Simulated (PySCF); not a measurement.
These 2 structures share the formula [C7H8F3]+ (charge +1). Theory: PBE0-D3(BJ)/def2-SVP geometry optimisation, gas phase in PySCF. One conformer each; no zero-point energy, no entropy. No frequencies were run at this level. Point groups hold within 0.08 Å.

Task: Rank from lowest to highest electronic energy at this level (kJ/mol).
A. `[CH2:1]=[CH:2][C+:3]([CH3:4])[CH2:5][C:6]([F:7])=[C:8]([F:9])[F:10]` (charge +1) with C1–C2–C3–C4 168°, C2–C3–C5–C6 -101°, C3–C5–C6–F7 -93°
B. `C1=C([C@@H](C(F)(F)F)C[CH+]1)C`

Result: B (0.0), A (223.1).

| SMILES | E (Eh) | E rel (kJ/mol) | dipole about centre of mass (D) | point group | A, B, C (MHz) |
| --- | --- | --- | --- | --- | --- |
| CC1=C[CH+]C[C@@H]1C(F)(F)F | -569.79780 | 0.0 | 7.39 | C1 | 2041, 1232, 917.2 |
| C=C[C+](C)CC(F)=C(F)F | -569.71283 | 223.1 | 5.46 | C1 | 1662, 1217, 836.4 |

Run times: of two timed runs behind this (PBE0-D3(BJ)/def2-SVP geometry optimisation; inputs of 18 atoms), the shorter took 3.4 min of wall time and the longer 8.3 min, on one thread (processor not recorded).
